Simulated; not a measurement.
Results of a calculation; reference values are marked as such.
The fermium ion Fm33+, 67 electrons, occupied as [Kr] 4d10 4f14 5s2 5p5 (the NIST ground configuration).

Level of theory: scalar-relativistic Kohn-Sham, LB94 model potential, spin-polarised, spherical densities, finite nucleus; open shells are filled with parallel spins first (spin-orbit coupling, left out, can overturn this in heavy ions); Fermi nuclear charge, rms radius 5.89 fm (estimated from 0.836 A^(1/3) + 0.57 fm) (a radial shooting solver on a logarithmic mesh with Libxc functionals).

Energy parts (eV):
kinetic: 1142516.30
electron-nucleus: -2329657.12
Hartree: 270197.70
(The LB94 potential has no energy functional, so no total or exchange-correlation energy is given.)

Orbitals (lengths in bohr, moments of r in powers of bohr; r(max) is where P^2 peaks):
[
 {"orbital": "1s up", "occ.": "1", "eigenvalue (eV)": "-144030.4", "<r^2>": "0.0002043", "<r^4>": "1.232e-07", "r(max)": "0.006911"},
 {"orbital": "1s down", "occ.": "1", "eigenvalue (eV)": "-144030.4", "<r^2>": "0.0002043", "<r^4>": "1.232e-07", "r(max)": "0.006911"},
 {"orbital": "2s up", "occ.": "1", "eigenvalue (eV)": "-28695.82", "<r^2>": "0.003015", "<r^4>": "0.00001611", "r(max)": "0.04220"},
 {"orbital": "2s down", "occ.": "1", "eigenvalue (eV)": "-28695.55", "<r^2>": "0.003015", "<r^4>": "0.00001611", "r(max)": "0.04220"},
 {"orbital": "2p up", "occ.": "3", "eigenvalue (eV)": "-23275.43", "<r^2>": "0.002833", "<r^4>": "0.00001611", "r(max)": "0.03704"},
 {"orbital": "2p down", "occ.": "3", "eigenvalue (eV)": "-23275.07", "<r^2>": "0.002833", "<r^4>": "0.00001611", "r(max)": "0.03704"},
 {"orbital": "3s up", "occ.": "1", "eigenvalue (eV)": "-8192.634", "<r^2>": "0.01932", "<r^4>": "0.0005638", "r(max)": "0.1202"},
 {"orbital": "3s down", "occ.": "1", "eigenvalue (eV)": "-8192.344", "<r^2>": "0.01932", "<r^4>": "0.0005639", "r(max)": "0.1202"},
 {"orbital": "3p up", "occ.": "3", "eigenvalue (eV)": "-6715.468", "<r^2>": "0.02146", "<r^4>": "0.0007193", "r(max)": "0.1251"},
 {"orbital": "3p down", "occ.": "3", "eigenvalue (eV)": "-6715.196", "<r^2>": "0.02146", "<r^4>": "0.0007193", "r(max)": "0.1251"},
 {"orbital": "3d up", "occ.": "5", "eigenvalue (eV)": "-5597.328", "<r^2>": "0.01799", "<r^4>": "0.0005607", "r(max)": "0.1026"},
 {"orbital": "3d down", "occ.": "5", "eigenvalue (eV)": "-5597.106", "<r^2>": "0.01799", "<r^4>": "0.0005607", "r(max)": "0.1026"},
 {"orbital": "4s up", "occ.": "1", "eigenvalue (eV)": "-2901.592", "<r^2>": "0.08689", "<r^4>": "0.01072", "r(max)": "0.2658"},
 {"orbital": "4s down", "occ.": "1", "eigenvalue (eV)": "-2901.311", "<r^2>": "0.08692", "<r^4>": "0.01073", "r(max)": "0.2658"},
 {"orbital": "4p up", "occ.": "3", "eigenvalue (eV)": "-2417.714", "<r^2>": "0.1032", "<r^4>": "0.01534", "r(max)": "0.2879"},
 {"orbital": "4p down", "occ.": "3", "eigenvalue (eV)": "-2417.569", "<r^2>": "0.1033", "<r^4>": "0.01536", "r(max)": "0.2880"},
 {"orbital": "4d up", "occ.": "5", "eigenvalue (eV)": "-1989.521", "<r^2>": "0.1102", "<r^4>": "0.01826", "r(max)": "0.2896"},
 {"orbital": "4d down", "occ.": "5", "eigenvalue (eV)": "-1989.472", "<r^2>": "0.1102", "<r^4>": "0.01827", "r(max)": "0.2897"},
 {"orbital": "4f up", "occ.": "7", "eigenvalue (eV)": "-1560.422", "<r^2>": "0.1011", "<r^4>": "0.01710", "r(max)": "0.2455"},
 {"orbital": "4f down", "occ.": "7", "eigenvalue (eV)": "-1560.356", "<r^2>": "0.1011", "<r^4>": "0.01711", "r(max)": "0.2455"},
 {"orbital": "5s up", "occ.": "1", "eigenvalue (eV)": "-1362.826", "<r^2>": "0.3155", "<r^4>": "0.1350", "r(max)": "0.5248"},
 {"orbital": "5s down", "occ.": "1", "eigenvalue (eV)": "-1362.684", "<r^2>": "0.3149", "<r^4>": "0.1345", "r(max)": "0.5244"},
 {"orbital": "5p up", "occ.": "3", "eigenvalue (eV)": "-1185.845", "<r^2>": "0.3798", "<r^4>": "0.1961", "r(max)": "0.5771"},
 {"orbital": "5p down", "occ.": "2", "eigenvalue (eV)": "-1185.235", "<r^2>": "0.3790", "<r^4>": "0.1954", "r(max)": "0.5766"}
]

The highest occupied level is 5p down at -1185.2 eV. For comparison, the ionisation energy in NIST's Atomic Spectra Database is 1150 eV (theoretical). In exact Kohn-Sham theory the highest level is minus the ionisation energy, but local and semilocal functionals leave it too shallow, through self-interaction and a potential that decays too fast; potentials with the right tail come closer. The density falls to 0.001 e/bohr^3 at r = 1.33 bohr. Spin moment in Bohr magnetons: 1. Summed over all electrons, <r^2> = 6.210 bohr^2, which gives a Langevin (diamagnetic) susceptibility term of -4.92 x 10^-6 cm^3/mol. The spin density at the nucleus is -45.02 e/bohr^3 (1s -19.54, 2s 20.58, 3s 9.69, 4s 15.39, 5s -71.14). The electron density at the nucleus is 1.371e+07 e/bohr^3 (large components only).

The run behind this needed 0.25 s (wall time) on one thread (processor not recorded).
